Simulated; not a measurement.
**C3H2F4 ((1e)-1,3,3,3-tetrafluoro-1-propene): methods side by side**

C3H2F4: 9 atoms, total charge 0, spin state singlet. As SMILES, `F/C=C/C(F)(F)F`. The shape was relaxed beforehand at PBE0/def2-SVP.

Quantity: the adiabatic ionisation energy (to the doublet cation, shapes relaxed at PBE0/def2-SVP, no zero-point term), in eV. The values are calculated.

| level | kind | program | value (eV) | CPU time (all runs) |
| --- | --- | --- | --- | --- |
| HF/def2-SVP | Hartree–Fock | unnamed code | 9.63 | 3.4 s |
| SVWN5/def2-SVP | LDA | unnamed code | 10.65 | 5 s |
| PBE/def2-SVP | GGA | unnamed code | 10.38 | 10 s |
| r2SCAN/def2-SVP | meta-GGA | unnamed code | 10.49 | 18 s |
| B3LYP/def2-SVP | global hybrid | unnamed code | 10.60 | 9.8 s |
| PBE0-D4/def2-SVP | global hybrid | unnamed code | 10.60 | 9.9 s |
| wB97M-V/def2-SVP | range-separated hybrid | unnamed code | 10.61 | 42 s |
| B2PLYP/def2-SVP | double hybrid | unnamed code | 10.59 | 15 s |
| MP2/def2-SVP | perturbation theory | unnamed code | 10.70 | 4.9 s |

The values span 9.63 to 10.70 eV. CPU times are rough (shared hosts, several kinds of processor): they show what a rung costs within a factor of a few.

Hardware for the timed runs behind this: one thread of Arm Neoverse V1. The machines were shared, and the program was a development build.
